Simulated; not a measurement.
Reactions of CH7BFNSi (`C[SiH](N)BF`).

Calculated with an electronic-structure code (gas phase, PBE0-D4/def2-TZVP geometries, no zero-point term in ΔE). CCSD(T)/CBS is the MP2 limit (def2-TZVPP, def2-QZVPP) plus CCSD(T) − MP2 in def2-TZVPP, frozen cores. This one scheme is used for every species. For Ge, Se outer-core shells are correlated without core-valence functions, which leaves a few kJ/mol of doubt a bond. Scalar relativity is left out up to krypton. One conformer a species, not always the lowest.

```csv
reaction,HF/CBS(def2) (kJ/mol),CCSD(T)/CBS(def2) (kJ/mol)
`C[SiH](N)BF` → `C[SiH2]B(N)F`,-92,-97
`C[SiH](N)BF` + H₂ → `N[SiH2]BF` + CH₄,-48,-24
`C[SiH](N)BF` + `BO` → `BOBF` + `C[SiH2]N`,-185,-158
`C[SiH](N)BF` + acetic acid → `CC(=O)OBF` + `C[SiH2]N`,-169,-149
`C[SiH](N)BF` + H₂Se → `FB[SeH]` + `C[SiH2]N`,-107,-108
`C[SiH](N)BF` → `NBF` + `C[SiH]`,93,112
`C[SiH](N)BF` + CH₃OH → `CO[SiH](C)N` + `BF`,-163,-148
`C[SiH](N)BF` → `B[Si](C)(N)F`,-30,-25
`C[SiH](N)BF` + `[F][GeH2][Cl]` → `F[BH][GeH2][F]` + `C[SiH](N)Cl`,-50,-59
`C[SiH](N)BF` + `N#CN` → `C[SiH](N)NC#N` + `BF`,-127,-117
```

Largest T1 diagnostic: 0.015, for `CC(=O)OBF`.

Wall-clock times of runs on species here: PBE0-D4/def2-TZVP vibrational analysis (19 runs), 0.15 s to 2 min each. They ran on 2 to 4 threads of various AMD EPYC, Arm Neoverse and Intel Xeon processors (where recorded), plus one NVIDIA H100 GPU for one of the runs. Some shared hosts and GPUs; development build.
